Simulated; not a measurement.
Species: Ag IV. Configuration: [Kr] 4d8. Method: non-relativistic Kohn-Sham, SCAN, spin-unpolarised, spherical densities, point nucleus; meta-GGA in the generalised Kohn-Sham scheme; relativity is left out, which matters for an element this heavy; computed with a radial shooting solver on a logarithmic mesh with Libxc functionals.

Unscreened Slater integrals over Kohn-Sham orbitals (hartree).

integral      value
F0(4d,4d)   0.73288
F2(4d,4d)   0.36901
F4(4d,4d)   0.24256
F0(4d,4p)   0.80390
F2(4d,4p)   0.40390
G1(4d,4p)   0.51177
G3(4d,4p)   0.31447
F0(4d,4s)   0.82404
G2(4d,4s)   0.38525
F0(4d,3d)   0.98699
F2(4d,3d)   0.19638
F4(4d,3d)  0.086758
G0(4d,3d)  0.061627
G2(4d,3d)  0.071467
G4(4d,3d)  0.054411
F0(4p,4p)   0.89935
F2(4p,4p)   0.47391
F0(4p,4s)   0.92766
G1(4p,4s)   0.63509
F0(4p,3d)    1.1649
F2(4p,3d)   0.27222
G1(4p,3d)  0.085402
G3(4p,3d)  0.083311
F0(4s,4s)   0.95909
F0(4s,3d)    1.2260
G2(4s,3d)  0.093849
F0(3d,3d)    2.6309
F2(3d,3d)    1.3129
F4(3d,3d)   0.83802

Derived for the open shells (J is the average intra-shell exchange parameter used in DFT+U). 4d: Racah B = F2/49 - 5 F4/441 = 0.004781 hartree, C = 35 F4/441 = 0.01925 hartree, C/B = 4.03, F4/F2 = 0.657, J = (F2 + F4)/14 = 0.04368 hartree.

The run behind this took 0.06 s of wall time on one thread (processor not recorded).
